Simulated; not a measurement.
A set of 12 reactions (redistribution), with CCSD(T)/CBS values in kJ/mol:

```csv
reaction,ΔE
`F[CH]([GaH2])[SiH2]Cl` + `C/N=C(\C)[SiH3]` → `C/N=[C](\C)[GaH2]` + `FC([SiH3])[SiH2]Cl`,6.6
`[Cl][In]([Cl])[Cl]` + `[SiH3]N([SiH3])[Si]Cl` → `[SiH3][N]([SiH3])[In]([Cl])[Cl]` + `Cl[Si]Cl`,59.1
`C[S][Zn][S]C` + `S[SiH2]S` → `C[S][Zn][SH]` + `CS[SiH2]S`,-20.9
`O[Si](O)(O)CF` + `O[SiH2]SBF` → `O[SiH2]S[Si](O)(O)O` + `FBCF`,-11.9
`F[Si](F)(F)[SiH3]` + `CB[SiH2]O` → `F[SiH](F)[SiH3]` + `CB(F)[SiH2]O`,20.6
`[F][GeH2][F]` + `N[Si@@H](Cl)[Si@@H](N)Cl` → `N[SiH](Cl)[GeH2][F]` + `N[SiH](F)Cl`,-90.4
`NB(O)C=O` + `B[SiH2]BO` → `BB(N)O` + `O=C[SiH2]BO`,15.5
`O[SiH2][O][GeH2][OH]` + `[F][GeH2][SiH2][SiH3]` → `[OH][GeH2][GeH2][F]` + `O[SiH2]O[SiH2][SiH3]`,-36.9
`C[Si](Cl)(Cl)I` + `BBCC` → `C[SiH](Cl)I` + `BBCCCl`,151.5
`F[BH][SnH2][SiH3]` + `B[SeH]` → `[BH2][SnH2][SiH3]` + `FB[SeH]`,14.5
`C[S][Ge][Cl]` + `[NH2][GaH2]` → `C[S][Ge][NH2]` + `[Cl][GaH2]`,-14.2
`O[SiH2][O][GeH2][OH]` + `[CH3][Al]([OH])[SiH3]` → `[CH3][Al]([OH])[SiH2]O` + `[OH][GeH2][O][SiH3]`,45.5
```

Isolated molecules relaxed with PBE0-D4/def2-TZVP; ΔE leaves out vibrations. CCSD(T)/CBS is the MP2 limit (def2-TZVPP, def2-QZVPP) plus CCSD(T) − MP2 in def2-TZVPP, frozen cores. This one scheme is used for every species. Double bonds are as drawn, so ΔE can hold a change between cis and trans. Functionals use def2-TZVPP. B3LYP here is the variant with VWN-RPA as its local correlation; programs differ in this. Elements past krypton have def2 core potentials. For Ga, Ge, I, In, Se, Sn outer-core shells are correlated without core-valence functions, which leaves a few kJ/mol of doubt a bond. Scalar relativity is left out up to krypton. One conformer a species, not always the lowest.

Q: Give the mean, mean absolute and largest difference (level minus CCSD(T)/CBS, kJ/mol) for: PBE-D4, r2SCAN-D4, PBE0-D4, B3LYP-D4, B2PLYP, r2SCAN, HF/def2-TZVPP, SCS-MP2/def2-TZVPP, CCSD(T)/def2-TZVPP, HF/def2-QZVPP, MP2/def2-QZVPP, SCS-MP2/def2-QZVPP, HF/CBS(def2), CCSD/CBS(def2). (Estimate.)

A: The calculation gave: 
```json
{"level": "PBE-D4", "mean": "1.3", "mean absolute": "4.4", "largest": "13.5"}
{"level": "r2SCAN-D4", "mean": "1.3", "mean absolute": "2.4", "largest": "8.8"}
{"level": "PBE0-D4", "mean": "0.9", "mean absolute": "3.3", "largest": "10.2"}
{"level": "B3LYP-D4", "mean": "0.0", "mean absolute": "3.5", "largest": "9.6"}
{"level": "B2PLYP", "mean": "0.2", "mean absolute": "2.2", "largest": "5.9"}
{"level": "r2SCAN", "mean": "1.3", "mean absolute": "2.1", "largest": "8.9"}
{"level": "HF/def2-TZVPP", "mean": "-0.9", "mean absolute": "6.8", "largest": "20.3"}
{"level": "SCS-MP2/def2-TZVPP", "mean": "-0.1", "mean absolute": "2.1", "largest": "-6.1"}
{"level": "CCSD(T)/def2-TZVPP", "mean": "0.3", "mean absolute": "2.3", "largest": "4.1"}
{"level": "HF/def2-QZVPP", "mean": "-0.9", "mean absolute": "7.1", "largest": "19.7"}
{"level": "MP2/def2-QZVPP", "mean": "0.3", "mean absolute": "1.4", "largest": "7.0"}
{"level": "SCS-MP2/def2-QZVPP", "mean": "-0.3", "mean absolute": "1.6", "largest": "-4.3"}
{"level": "HF/CBS(def2)", "mean": "-0.9", "mean absolute": "7.1", "largest": "19.6"}
{"level": "CCSD/CBS(def2)", "mean": "-0.4", "mean absolute": "1.5", "largest": "-3.4"}
```

The largest T1 diagnostic in the set is 0.017, for `O=C[SiH2]BO` (customary mark 0.02).

CCSD(T)/CBS is a level of theory with its own doubt, and the functionals carry their triple-zeta basis error, so these figures describe this set and don't rank the functionals.

Wall times of runs on species here (3 to 14 atoms): PBE-D4/def2-TZVPP single point (47 runs), 0.4 to 13 s each on 2 to 4 threads, plus one NVIDIA H100 GPU for 5 of the runs; r2SCAN-D4/def2-TZVPP single point (47 runs), 0.7 to 13 s each on 2 to 4 threads, plus one NVIDIA H100 GPU for 5 of the runs; B3LYP-D4/def2-TZVPP single point (47 runs), 0.6 to 9 s each on 2 to 4 threads, plus one NVIDIA H100 GPU for 5 of the runs; MP2/def2-QZVPP single point (40 runs), 4 to 43 s each on 2 to 4 threads, plus one NVIDIA H100 GPU for 5 of the runs; PBE0-D4/def2-TZVP relaxation (47 runs), 2.3 to 86 s each on 2 to 4 threads, plus one NVIDIA H100 GPU for 7 of the runs; CCSD(T)/def2-TZVPP single point (45 runs), 1.4 s to 6.2 min each on 2 to 4 threads, plus one NVIDIA H100 GPU for 6 of the runs. They ran on various AMD EPYC, Arm Neoverse and Intel Xeon processors (where recorded). Some hosts and some GPUs were shared with other jobs. The program was a development build.
